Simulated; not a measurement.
The xenon ion Xe6+, 48 electrons, occupied as [Ar] 3d10 4s2 4p5 4d10 5s2 5p1 (not the ground configuration). Calculated with a radial shooting solver on a logarithmic mesh with Libxc functionals: scalar-relativistic Kohn-Sham, BLYP, spin-polarised, spherical densities, finite nucleus; open shells are filled with parallel spins first (spin-orbit coupling, left out, can overturn this in heavy ions); Fermi nuclear charge, rms radius 4.7859 fm.

X-ray form factor f0, the Fourier transform of the density (f0(0) = 48):

| sin(theta)/lambda (1/angstrom) | f0 (electrons) |
|---|---|
| 0.05 | 47.567 |
| 0.1 | 46.331 |
| 0.15 | 44.465 |
| 0.2 | 42.193 |
| 0.25 | 39.731 |
| 0.3 | 37.251 |
| 0.4 | 32.623 |
| 0.5 | 28.665 |
| 0.6 | 25.395 |
| 0.8 | 20.653 |
| 1 | 17.609 |
| 1.25 | 14.852 |
| 1.5 | 12.443 |
| 2 | 8.531 |

Timing: the run behind this took 0.29 s (wall time) on one thread (processor not recorded).
